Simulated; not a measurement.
**Ligand exchange: GeH3Br + CHF2I → GeH3I + CHBrF2**

Gas-phase species: GeH3Br `[GeH3][Br]`, singlet; CHF2I (difluoroiodomethane) `FC(F)I`, singlet; GeH3I `[GeH3][I]`, singlet; CHBrF2 (bromodifluoromethane) `FC(F)Br`, singlet. The partners trade Br for I: Ge–Br and C–I bonds give way to Ge–I and C–Br.

Shapes, held fixed at every level: PBE0-D4/def2-TZVP. Programs: an electronic-structure code. The zero-point and thermal change to 298 K, harmonic and unscaled (PBE0-D4/def2-TZVP), is +0.4 kJ/mol.

```csv
level,kind,ΔH(298 K) (kJ/mol),less CCSD(T)/def2-TZVPP
SPW92/def2-TZVPP,LDA,-6.6,-3.2
B3LYP-D4/def2-TZVPP,global hybrid,-2.1,+1.3
BHLYP-D4/def2-TZVPP,global hybrid,-4.8,-1.4
r2SCAN0-D4/def2-TZVPP,global hybrid,-6.1,-2.7
wB97M-V/def2-TZVPP,range-separated hybrid,-4.6,-1.2
MP2/def2-TZVPP,perturbation theory,-5.3,-1.9
CCSD/def2-SVP,coupled cluster or CI,-10.8,-7.4
CCSD(T)/def2-TZVPP,coupled cluster or CI,-3.4,0.0
```

The highest level, CCSD(T)/def2-TZVPP, gives ΔH(298 K) = -3.4 kJ/mol; the levels span -10.8 to -2.1. That is about zero within the method's error. The column of differences is taken from that level and isn't an error. No measured value is set beside it here. For atoms past krypton def2 sets carry core potentials with scalar relativity. Relativity is left out for Br, Ge. Outer-core shells of Br, Ge, I are correlated, in sets that cover them unevenly.

Cost: 32 timed runs behind this (inputs of 5 atoms) needed 0.4 to 48 s of wall time each (median 2.1 s), on 2 to 4 threads of various Arm Neoverse and Intel Xeon processors (where recorded). For example: BHLYP-D4/def2-TZVPP single point (4 runs), 0.9 to 1.7 s each; PBE0-D4/def2-TZVP vibrational analysis (4 runs), 13 to 48 s each. This isn't a like-for-like benchmark. Some hosts were shared with other jobs. The program was a development build.
